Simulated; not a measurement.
No+, configuration [Rn] 5f14 7s1 (the NIST ground configuration). All-electron calculation, Dirac Kohn-Sham, BP86, spin-unpolarised, spherical densities, point nucleus. Program: a radial shooting solver on a logarithmic mesh with Libxc functionals.

Spin-orbit splittings of the eigenvalues, e(l+1/2) - e(l-1/2), with zeta = 2 splitting/(2l+1) and mean radii in bohr:

shell  occ.  splitting (eV)  zeta (eV)  <r> j=l-1/2  <r> j=l+1/2
2p        6            6502       4335      0.03802      0.04974
3p        6            1538       1026       0.1168       0.1377
3d       10           290.0      116.0       0.1180       0.1240
4p        6           421.3      280.9       0.2665       0.3060
4d       10           73.68      29.47       0.2991       0.3103
4f       14           20.71      5.916       0.2921       0.2974
5p        6           111.0      73.97       0.5610       0.6438
5d       10           16.22      6.489       0.7008       0.7289
5f       14           2.334     0.6668        1.036        1.081
6p        6           16.54      11.02        1.348        1.648

The run behind this took 0.3 s (wall time) on one thread of Arm Neoverse N1. The host was shared with other jobs.
